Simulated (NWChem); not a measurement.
```json
[
 {"": "A", "SMILES": "O=CC1O[SiH2]O1", "formula": "C2H4O3Si", "geometry optimised at": "PBE0/def2-SVP"},
 {"": "B", "SMILES": "BC", "formula": "CH5B", "geometry optimised at": "B3LYP/6-31G* (spherical d)"},
 {"": "C", "SMILES": "O[SiH](O)CF", "formula": "CH5FO2Si", "geometry optimised at": "PBE0/def2-SVP"},
 {"": "D", "SMILES": "[GeH3][GeH3]", "formula": "Ge2H6", "geometry optimised at": "B3LYP/6-31G* (spherical d)"}
]
```

Rank by dipole moment, lowest first, as NWChem gives it at r2SCAN/6-31G*. Flexible species stand in one conformer each, which need not be the lowest.

D (0.00 D), B (0.75 D), C (1.80 D), A (3.25 D)
